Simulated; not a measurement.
Reactions of C$_{2}$H$_{5}$FTe (`CC(F)[TeH]`).

Isolated molecules relaxed with PBE0-D4/def2-TZVP; ΔE leaves out vibrations. CBS: MP2 limit from def2 TZ/QZ plus the TZ coupled-cluster correction, frozen cores. This one scheme is used for every species. DFT in def2-TZVPP. B3LYP here is the variant with VWN-RPA as its local correlation; programs differ in this. def2 core potentials past Kr. For Se, Sn, Te outer-core shells are correlated without core-valence functions, which leaves a few kJ/mol of doubt a bond. Scalar relativity is left out up to krypton. One conformer a species, not always the lowest.

| reaction | CCSD(T)/CBS(def2) (kJ/mol) |
| --- | --- |
| `CC(F)[TeH]` + `CC[SiH3]` → `CC([SiH3])[TeH]` + `CCF` | -19 |
| `CC(F)[TeH]` + `O=CC(F)BF` → `O=CC(F)[TeH]` + `CC(F)BF` | -6 |
| `CC(F)[TeH]` + `[SiH3][SiH2]S` → `[SiH3][SiH2][TeH]` + `CC(F)S` | -12 |
| `CC(F)[TeH]` + H₂Se → `CC([SeH])[TeH]` + H–F | -51 |
| `CC(F)[TeH]` + `FB[SeH]` → `C[Se]BF` + `FC[TeH]` | 14 |
| `CC(F)[TeH]` + `CCC(=N)[SiH3]` → `N=C([SiH3])[TeH]` + `CCC(C)F` | -33 |
| `CC(F)[TeH]` + `NBF` → `NB(F)[TeH]` + `CCF` | ? |
| `CC(F)[TeH]` + CH₃OH → `COC(F)[TeH]` + CH₄ | 5 |
| `CC(F)[TeH]` + H₂ → `CC[TeH]` + H–F | ? |
| `CC(F)[TeH]` + `O[BH][SnH2][F]` → `OB[TeH]` + `C[CH](F)[SnH2][F]` | ? |

(1) Fill in the missing values. (An estimate is asked.)

Largest T1 diagnostic: 0.015, for `O[BH][SnH2][F]`.

## Answers

(1) Computed: `CC(F)[TeH]` + `NBF` → `NB(F)[TeH]` + `CCF`: -78.6 kJ/mol; `CC(F)[TeH]` + H₂ → `CC[TeH]` + H–F: -109.7 kJ/mol; `CC(F)[TeH]` + `O[BH][SnH2][F]` → `OB[TeH]` + `C[CH](F)[SnH2][F]`: -52.7 kJ/mol.

Wall-clock times of runs on species here (2 to 14 atoms): PBE0-D4/def2-TZVPP single point (29 runs), 0.05 to 8.5 s each; PBE0-D4/def2-TZVP relaxation (29 runs), 0.15 to 80 s each; PBE0-D4/def2-TZVP vibrational analysis (24 runs), 0.15 s to 4.3 min each; CCSD(T)/def2-TZVPP single point (29 runs), 0.1 s to 6.6 min each. They ran on 2 to 4 threads of various AMD EPYC, Arm Neoverse and Intel Xeon processors (where recorded). Some hosts were shared, and the program was a development build.
